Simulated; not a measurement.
Ionisation ladder of protactinium, from Pa LXVII to Pa LXXXVIII. Each ion is in the ground configuration listed by NIST, and IE = E(next ion) - E(this ion). All-electron calculation, Dirac Kohn-Sham, PBE, spin-unpolarised, spherical densities, finite nucleus; open shells fill j = l - 1/2 first; Fermi nuclear charge, rms radius 5.6995 fm. Program: a radial shooting solver on a logarithmic mesh with Libxc functionals.

species      configuration  E (hartree)  IE, Delta-SCF (eV)  -e(HOMO) (eV)   HOMO  IE, NIST (eV)    kind  error (eV)
Pa LXVII          [Ar] 3d7  -22979.5069              7694.3         7608.3  3d5/2           7690  theory        +4.3
Pa LXVIII         [Ar] 3d6  -22696.7481              7867.1         7780.5  3d5/2           7870  theory        -2.9
Pa LXIX           [Ar] 3d5  -22407.6375              8041.3         7954.0  3d5/2           8040  theory        +1.3
Pa LXX            [Ar] 3d4  -22112.1252              8420.3         8329.3  3d3/2           8410  theory       +10.3
Pa LXXI           [Ar] 3d3  -21802.6864              8603.2         8511.5  3d3/2           8590  theory       +13.2
Pa LXXII          [Ar] 3d2  -21486.5252              8787.5         8695.1  3d3/2           8780  theory        +7.5
Pa LXXIII         [Ar] 3d1  -21163.5923              8973.0         8880.0  3d3/2           8960  theory       +13.0
Pa LXXIV              [Ar]  -20833.8403              9482.3         9403.1  3p3/2           9460  theory       +22.3
Pa LXXV       [Ne] 3s2 3p5  -20485.3707              9641.2         9561.7  3p3/2           9620  theory       +21.2
Pa LXXVI      [Ne] 3s2 3p4  -20131.0641              9800.3         9720.7  3p3/2           9790  theory       +10.3
Pa LXXVII     [Ne] 3s2 3p3  -19770.9095              9959.5         9879.9  3p3/2           9950  theory        +9.5
Pa LXXVIII    [Ne] 3s2 3p2  -19404.9035             11138.8        11049.7  3p1/2          11100  theory       +38.8
Pa LXXIX      [Ne] 3s2 3p1  -18995.5612             11316.8        11227.8  3p1/2          11290  theory       +26.8
Pa LXXX           [Ne] 3s2  -18579.6772             11706.2        11625.0  3s1/2          11660  theory       +46.2
Pa LXXXI          [Ne] 3s1  -18149.4807             11869.1        11787.4  3s1/2          11840  theory       +29.1
Pa LXXXII             [Ne]  -17713.3000               24717          24505  2p3/2          24660  theory       +56.8
Pa LXXXIII    [He] 2s2 2p5  -16804.9732               25141          24929  2p3/2          25080  theory       +61.3
Pa LXXXIV     [He] 2s2 2p4  -15881.0474               25567          25354  2p3/2          25540  theory       +27.1
Pa LXXXV      [He] 2s2 2p3  -14941.4724               25994          25780  2p3/2          25970  theory       +23.8
Pa LXXXVI     [He] 2s2 2p2  -13986.2192               30371          30110  2p1/2          30230  theory      +140.7
Pa LXXXVII    [He] 2s2 2p1  -12870.1161               30891          30631  2p1/2          30800  theory       +91.2
Pa LXXXVIII       [He] 2s2  -11734.8849               31644          31442  2s1/2          31520  theory      +124.2

Reference values: NIST Atomic Spectra Database (exp. = measured, semi-emp. = semi-empirical, theory = theoretical value adopted there). The ionisation energy per charge of the ion left behind rises most, in proportion, at Pa LXXXII ([Ne]), from 146.53 to 301.42 eV. Spin polarisation and multiplet splitting are left out, so open shells lie too high by an amount that depends on their filling.

Beside tabulated values, note that spin-unpolarised runs miss the spin-polarisation part of the exchange energy of open shells.

Run times: 23 timed runs behind this took 0.03 to 0.08 s of wall time each (median 0.06 s), on one thread (processor not recorded).
